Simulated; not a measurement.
No97+, 5 electrons, occupied as [He] 2s2 2p1. Method: Dirac Kohn-Sham, PBE, spin-unpolarised, spherical densities, finite nucleus; open shells fill j = l - 1/2 first; Fermi nuclear charge, rms radius 5.9 fm (estimated from 0.836 A^(1/3) + 0.57 fm); computed with a radial shooting solver on a logarithmic mesh with Libxc functionals. Some entries of the table are withheld. Estimate them.

orbital  occ.  eigenvalue (eV)  <r> (bohr)  <r^2> (bohr^2)
1s1/2       2        -163613.6         (1)             (2)
2s1/2       2        -41454.57     0.04644        0.002624
2p1/2       1        -41046.72     0.03669             (3)
2p3/2       0        -34022.54     0.04762             (4)

Answer. 
(1) 1s1/2 <r> (bohr): 0.01159
(2) 1s1/2 <r^2> (bohr^2): 0.0001917
(3) 2p1/2 <r^2> (bohr^2): 0.001728
(4) 2p3/2 <r^2> (bohr^2): 0.002751

Timing: the run behind this took 0.03 s of wall time on one thread (processor not recorded).
